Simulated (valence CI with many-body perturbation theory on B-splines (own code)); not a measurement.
Results of a calculation; reference values are marked as such.
Energy levels of Fr48+

Level of theory: relativistic CI+MBPT: three valence electrons over a frozen Dirac-Fock core [Kr], radial functions for each j: 7 s, 7 p, 8 d, 6 f, 4 g, 1 h, with the one-electron correlation potential Σ1 (screened to all orders), the two-electron term Σ2, the three-electron term Σ3, Breit, model QED; selected single and double excitations, second order for the rest, scaled by the run's own slope (own B-spline code, finite nucleus).

The last digits are not significant, and no measured levels were compared; by estimate large intervals hold to a few tenths of a per cent, small ones and those within an open d or f shell to about a per cent. The list stops below the first excitations out of the core.

Levels 1 to 19 of 19, with energies above the lowest level, (4d3/2^3) J=3/2. "Leading %" is the weight of the configuration and term that name the level; weights of strongly mixed levels are sums over their largest components and can fall short. In the jj column 3d3/2^4 stands for four electrons in 3d with j = 3/2.

```
No.  Configuration  Term     J  E (cm⁻¹)  Leading %  Second component      g             Leading jj
  1            4d3    4F   3/2         0         42       41 % 4d3 2D  0.737         4d3/2^3 (99 %)
  2            4d3    4F   5/2    319950         80       17 % 4d3 2D  1.058   4d3/2^2 4d5/2 (99 %)
  3            4d3    4P   3/2    342190         38       33 % 4d3 4F  1.167   4d3/2^2 4d5/2 (99 %)
  4            4d3    2H   9/2    362240         48       41 % 4d3 2G  1.032  4d3/2^2 4d5/2 (100 %)
  5            4d3    2G   7/2    362250         50       29 % 4d3 4F  1.037   4d3/2^2 4d5/2 (98 %)
  6            4d3    4P   1/2    364110         57       43 % 4d3 2P  1.801  4d3/2^2 4d5/2 (100 %)
  7            4d3    2D   5/2    455760         47       28 % 4d3 4P  1.224   4d3/2^2 4d5/2 (98 %)
  8            4d3    4F   7/2    675170         69       28 % 4d3 2G  1.131   4d3/2 4d5/2^2 (99 %)
  9            4d3    4F   9/2    695860         49       40 % 4d3 2H  1.133   4d3/2 4d5/2^2 (99 %)
 10            4d3    4P   3/2    712190         40       37 % 4d3 2D  1.107  4d3/2 4d5/2^2 (100 %)
 11            4d3    2P   1/2    724330         57       43 % 4d3 4P  1.524  4d3/2 4d5/2^2 (100 %)
 12            4d3    4P   5/2    726940         44       33 % 4d3 2D  1.316   4d3/2 4d5/2^2 (98 %)
 13            4d3    2H  11/2    733790        100                    1.084  4d3/2 4d5/2^2 (100 %)
 14            4d3    2D   5/2    765110         43       43 % 4d3 2F  1.084   4d3/2 4d5/2^2 (99 %)
 15            4d3    2F   7/2    766380         76       22 % 4d3 2G  1.083   4d3/2 4d5/2^2 (99 %)
 16            4d3    2D   3/2    845140         82       14 % 4d3 2P  0.867   4d3/2 4d5/2^2 (98 %)
 17            4d3    2G   9/2   1050400         48       40 % 4d3 4F  1.170         4d5/2^3 (99 %)
 18            4d3    2P   3/2   1101000         44       39 % 4d3 2D  1.156         4d5/2^3 (98 %)
 19            4d3    2D   5/2   1141400         58       22 % 4d3 2F  1.172         4d5/2^3 (98 %)
```

The ionisation energy to 4d2 3F_2 of the next ion comes out as 2633.6 eV (NIST: 2631 ± 4 eV (theoretical)). All 19 levels together are meant to be complete up to 1340300 cm⁻¹.

Timing: the run behind this took 42 s of wall time on one thread of Intel Xeon at 2.3 GHz. The host was shared, so the time is rough.
